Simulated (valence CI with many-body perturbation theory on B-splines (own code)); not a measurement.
From CI to CI+MBPT in No30+

Computed by valence CI with perturbative core correlation (CI+MBPT): four valence electrons over a frozen Dirac-Fock core [Xe] 4f14, a basis of 9 s, 9 p, 10 d, 8 f, 5 g, 3 h, 1 i functions for each j, with the one-electron correlation potential Σ1 (screened to all orders), the two-electron term Σ2, the three-electron term Σ3, Breit, model QED; selected single and double excitations, second order for the rest (own B-spline code, finite nucleus).

No measured spectrum was set against this ion. As an estimate, large intervals hold to a few tenths of a per cent, small ones and those within an open d or f shell to about a per cent. Only levels of the ground parity were solved; by the run's estimate the other parity begins above the list, which can be wrong where configurations are misplaced.

Each rung adds one term. CI alone is the Dirac-Coulomb CI over the frozen core; QED comes last and gives the full result, which names the levels. Energies are above (5d3/2^4) J=0 on the same rung, in cm⁻¹.

Levels are named by their leading jj configuration (3d3/2^4 stands for four electrons in 3d with j = 3/2), which in mixed levels can hold well under half, so a name can repeat and another be missing. Letters in brackets count levels of one name in rising energy.

| Level | CI alone |
| --- | --- |
| (5d3/2^3 5d5/2) J=1 | 153777 |
| (5d3/2^3 5d5/2) J=4 | 185053 |
| (5d3/2^3 5d5/2) J=2 | 188701 |
| (5d3/2^3 5d5/2) J=3 | 196616 |
| (5d3/2^2 5d5/2^2) J=0 [a] | 327456 |
| (5d3/2^2 5d5/2^2) J=2 [a] | 328450 |
| (5d3/2^2 5d5/2^2) J=4 [a] | 337596 |
| (5d3/2^2 5d5/2^2) J=3 [a] | 339900 |
| (5d3/2^2 5d5/2^2) J=5 | 352307 |
| (5d3/2^2 5d5/2^2) J=1 | 358515 |
| (5d3/2^2 5d5/2^2) J=6 | 361748 |
| (5d3/2^2 5d5/2^2) J=3 [b] | 367284 |
| (5d3/2^2 5d5/2^2) J=4 [b] | 371293 |
| (5d3/2^2 5d5/2^2) J=2 [b] | 372062 |
| (5d3/2^2 5d5/2^2) J=2 [c] | 397844 |
| (5d3/2^2 5d5/2^2) J=4 [c] | 411024 |

(1) What do these energies become with core correlation, Breit and QED?

(2) How does the ionisation energy move along the ladder, and which term matters most?

Answers

(1) (5d3/2^3 5d5/2) J=1 154241 (+464); (5d3/2^3 5d5/2) J=4 182800 (-2253); (5d3/2^3 5d5/2) J=2 187379 (-1322); (5d3/2^3 5d5/2) J=3 194288 (-2328); (5d3/2^2 5d5/2^2) J=0 [a] 328503 (+1047); (5d3/2^2 5d5/2^2) J=2 [a] 328607 (+156); (5d3/2^2 5d5/2^2) J=4 [a] 336551 (-1044); (5d3/2^2 5d5/2^2) J=3 [a] 338693 (-1206); (5d3/2^2 5d5/2^2) J=5 349337 (-2970); (5d3/2^2 5d5/2^2) J=1 357645 (-870); (5d3/2^2 5d5/2^2) J=6 357803 (-3946); (5d3/2^2 5d5/2^2) J=3 [b] 364862 (-2422); (5d3/2^2 5d5/2^2) J=4 [b] 368156 (-3137); (5d3/2^2 5d5/2^2) J=2 [b] 370121 (-1941); (5d3/2^2 5d5/2^2) J=2 [c] 397250 (-594); (5d3/2^2 5d5/2^2) J=4 [c] 407186 (-3837).

(2) CI alone 931.88, + Σ1 934.33, + Σ2 936.08, + Σ3 936.08, + Breit 935.36, + QED 935.45 eV. The largest step is Σ1, 2.45 eV. NIST lists 934 ± 4 eV (theoretical).

Cost: the calculation behind this took 2.3 min (wall time) on one thread of Arm Neoverse V2. The host was shared with other jobs, which can slow a run.
